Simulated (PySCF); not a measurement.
Magnetic shielding above rings: a mixed set.

Probes without a nucleus sit at each ring's centroid and 1 Å off its mean plane on both sides; NICS is minus the shielding there, NICSzz its component along the normal. Level: GIAO PBE0/pcSseg-1 (PySCF, non-relativistic, gas phase) on the GFN2-xTB geometries, one conformer each. Atom numbers follow the mapped SMILES.

Problem. Order these rings by mean NICS(1)zz, lowest (most negative) first (ppm).
A. ring C4–C5–C6–C7–C8–C9 in `[O:1]=[C:2]([F:3])[c:4]1[cH:5][cH:6][cH:7][cH:8][c:9]1[C:10](=[O:11])[F:12]`
B. ring C4–C5–C6–C7–O8 in `[F:1][CH2:2][CH2:3][C@@H:4]1[CH:5]=[CH:6][CH2:7][O:8]1`
C. ring S2–C4–C5–C9–C10 in `[O:1]=[S:2]1(=[O:3])[CH:4]=[C:5]([N:6]([SiH3:7])[SiH3:8])[CH2:9][CH2:10]1`
D. ring C3–C4–C5 in `[CH2:1]=[C:2]([CH:3]1[CH2:4][CH2:5]1)[C@H:6]1[CH2:7][NH:8]1`
E. ring C2–C3–C4–N5–N6–C7 in `[F:1][c:2]1[cH:3][cH:4][n:5][n:6][cH:7]1`
F. ring C3–C4–C5–C6–C7 in `[OH:1][C@@H:2]1[C@H:3]2[CH2:4][CH2:5][CH2:6][C@@:7]12[F:8]`
G. ring C2–C3–C4–C6–O7–C8 in `[CH3:1][C:2]1=[CH:3][C@H:4]([F:5])[CH2:6][O:7][CH2:8]1`

Solution. E (-28.8), A (-27.5), D (-23.2), B (-5.2), F (-3.4), C (-1.4), G (1.5).

```json
{"SMILES": "Fc1ccnnc1", "ring": "6-membered ring with 2 N; formal bonds all aromatic", "NICS(0)": "-7.6", "NICS(1)": "-11.7", "NICS(1)zz": "-28.8", "HOMA": "0.98", "rms pucker (Å)": "0.00", "ring atoms with four or more neighbours": "0"}
{"SMILES": "O=C(F)c1ccccc1C(=O)F", "ring": "6-membered carbocycle; formal bonds all aromatic", "NICS(0)": "-8.9", "NICS(1)": "-11.3", "NICS(1)zz": "-27.5", "HOMA": "0.99", "rms pucker (Å)": "0.01", "ring atoms with four or more neighbours": "0"}
{"SMILES": "C=C(C1CC1)[C@H]1CN1", "ring": "3-membered carbocycle; formal bonds all single", "NICS(0)": "-44.0", "NICS(1)": "-8.0", "NICS(1)zz": "-23.2", "HOMA": "–", "rms pucker (Å)": "0.00", "ring atoms with four or more neighbours": "3"}
{"SMILES": "FCC[C@@H]1C=CCO1", "ring": "5-membered ring with O; formal bonds 1 double, 4 single", "NICS(0)": "-4.8", "NICS(1)": "-2.8", "NICS(1)zz": "-5.2", "HOMA": "–", "rms pucker (Å)": "0.03", "ring atoms with four or more neighbours": "2"}
{"SMILES": "O[C@@H]1[C@H]2CCC[C@@]12F", "ring": "5-membered carbocycle; formal bonds all single", "NICS(0)": "-9.1", "NICS(1)": "-5.0", "NICS(1)zz": "-3.4", "HOMA": "–", "rms pucker (Å)": "0.12", "ring atoms with four or more neighbours": "5"}
{"SMILES": "O=S1(=O)C=C(N([SiH3])[SiH3])CC1", "ring": "5-membered ring with S; formal bonds 1 double, 4 single", "NICS(0)": "-4.9", "NICS(1)": "-3.3", "NICS(1)zz": "-1.4", "HOMA": "–", "rms pucker (Å)": "0.15", "ring atoms with four or more neighbours": "3"}
{"SMILES": "CC1=C[C@H](F)COC1", "ring": "6-membered ring with O; formal bonds 1 double, 5 single", "NICS(0)": "-1.3", "NICS(1)": "-2.1", "NICS(1)zz": "1.5", "HOMA": "–", "rms pucker (Å)": "0.20", "ring atoms with four or more neighbours": "3"}
```

NICS(0) gives another order. The isotropic NICS(1) gives another order. HOMA uses Krygowski's 1993 parameters; it is left out where a ring has a four-coordinate atom, a triple bond, no multiple bond or a kind of bond without parameters. NICS(1) and NICS(1)zz are means over the two faces.

Time and hardware: 7 timed runs behind this (PBE0/pcSseg-1 NMR shielding; inputs of 10 to 21 atoms) took 13 s to 1.9 min of wall time each (median 39 s), on one thread of various Arm Neoverse and Intel Xeon processors (where recorded). Some hosts were shared with other jobs, which can slow a run.
